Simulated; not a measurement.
Values are calculated unless marked as measured or tabulated.
Species: the palladium ion Pd2+. Configuration: [Kr] 4d8.

Level of theory: scalar-relativistic Kohn-Sham, PBE, spin-polarised, spherical densities, point nucleus; open shells are filled with parallel spins first (spin-orbit coupling, left out, can overturn this in heavy ions) (a radial shooting solver on a logarithmic mesh with Libxc functionals).

Energy parts (eV):
| part | energy |
|---|---|
| total | -137276.500 |
| kinetic | 142394.136 |
| electron-nucleus | -330635.501 |
| Hartree | 54859.914 |
| exchange-correlation | -3895.049 |

Orbitals (lengths in bohr, moments of r in powers of bohr; <r^-3> diverges for s and p1/2):
orbital	occ.	eigenvalue (eV)	<r>	<r^2>	<r^-3>	<1/r>
1s up	1	-24191.71	0.03185	0.001371	-	48.24
1s down	1	-24191.71	0.03185	0.001371	-	48.24
2s up	1	-3553.942	0.1383	0.02256	-	10.94
2s down	1	-3553.591	0.1383	0.02256	-	10.94
2p up	3	-3188.825	0.1206	0.01777	3504	10.58
2p down	3	-3188.560	0.1206	0.01777	3504	10.58
3s up	1	-661.6028	0.3793	0.1646	-	3.827
3s down	1	-661.4300	0.3793	0.1646	-	3.827
3p up	3	-541.6210	0.3787	0.1666	618.2	3.645
3p down	3	-541.4225	0.3787	0.1666	618.1	3.645
3d up	5	-351.1318	0.3576	0.1526	84.14	3.419
3d down	5	-350.8175	0.3576	0.1526	84.12	3.419
4s up	1	-111.1363	0.9430	1.007	-	1.458
4s down	1	-109.6832	0.9418	1.005	-	1.461
4p up	3	-76.7787	1.034	1.223	100.2	1.310
4p down	3	-75.2660	1.033	1.222	100.7	1.312
4d up	5	-27.9923	1.368	2.236	8.188	0.9764
4d down	3	-26.5239	1.380	2.286	8.122	0.9711
5s up	0	-20.5620	2.580	7.491	-	0.4975
5s down	0	-19.8641	2.619	7.721	-	0.4884
5p up	0	-14.2942	3.117	10.95	9.514	0.4066
5p down	0	-13.8092	3.173	11.35	8.942	0.3980

The highest occupied level is 4d down at -26.524 eV. For comparison, the ionisation energy in NIST's Atomic Spectra Database is 32.930 eV (semi-empirical). In exact Kohn-Sham theory the highest level is minus the ionisation energy, but local and semilocal functionals leave it too shallow, through self-interaction and a potential that decays too fast; potentials with the right tail come closer. The density falls to 0.001 e/bohr^3 at r = 3.36 bohr. Spin moment in Bohr magnetons: 2. Summed over all electrons, <r^2> = 30.39 bohr^2, which gives a Langevin (diamagnetic) susceptibility term of -24.1 x 10^-6 cm^3/mol.

Run on one thread of a shared host, so times are rough (Arm Neoverse N1): 0.3 s of CPU time, 0.3 s wall, 15 iterations on 2541 mesh points.
